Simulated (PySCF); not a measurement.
## Ge3H6Cl2

Ge3H6Cl2 is a small molecule, neutral, singlet. The structure, one conformer, was relaxed in the gas phase by PBE0-D3(BJ)/def2-SVP. No frequency run checks that it is a minimum.

SMILES: [Cl][Ge]([Cl])([GeH3])[GeH3]

| atom | x (Å) | y (Å) | z (Å) |
| --- | --- | --- | --- |
| Ge1 | -0.059 | 0.614 | 0.410 |
| Ge2 | -0.801 | -1.497 | 1.351 |
| Ge3 | 0.892 | 0.785 | -1.817 |
| Cl4 | 1.405 | 1.436 | 1.799 |
| Cl5 | -1.779 | 1.950 | 0.453 |
| H6 | -1.346 | -1.228 | 2.760 |
| H7 | -1.904 | -2.074 | 0.449 |
| H8 | 0.389 | -2.468 | 1.411 |
| H9 | 1.268 | 2.250 | -2.073 |
| H10 | 2.136 | -0.113 | -1.905 |
| H11 | -0.165 | 0.315 | -2.830 |

Shieldings: GIAO PBE0/pcSseg-1. Shifts are against computed references at the same level: H TMS (σ 31.27 ppm). Core levels by delta-SCF with SCAN, pcX-2 on the ionised atom and pcseg-1 elsewhere, spin-free X2C (2p3/2 is the spin-free 2p value less a third of a first-order spin-orbit splitting); from the vacuum level, for chosen atoms.

Task: Give the shieldings and core levels atom by atom.

Result: 
```tsv
atoms	bonded to	σ (ppm)	δ (ppm)	core level (eV)
Ge1	2 Cl + 2 Ge	1154.4	-	-
Ge2 Ge3	1 Ge + 3 H	1609.6	-	-
Cl4	1 Ge	854.5	-	2p3/2 205.31
Cl5	1 Ge	854.7	-	2p3/2 205.33
H6 H7 H8	1 Ge	27.25	4.02	-
H9 H10 H11	1 Ge	27.25	4.02	-
```

Values are those of this one static structure, with the three H of a rotating XH3 group averaged; atoms that internal rotation interchanges would show their mean in an NMR spectrum.

Task: By CAM-B3LYP/def2-SVPD (TDDFT singlets, Tamm-Dancoff triplets, ionisation by delta-SCF), where does absorption start, and what does vertical ionisation take?

Result: The lowest singlet lies at 5.59 eV (f 0.053), the strongest of the first 6 at 6.32 eV (f 0.590), the lowest triplet at 5.02 eV; vertical ionisation takes 9.63 eV.

Shieldings and excitations lack spin-orbit coupling, which matters at and next to atoms heavier than Zn.

The 3 runs behind this took 4.4 min in all, one thread each of Intel Xeon Platinum 8488C on a shared host, launched as `OMP_NUM_THREADS=1 python cluster_run.py task.json out`.
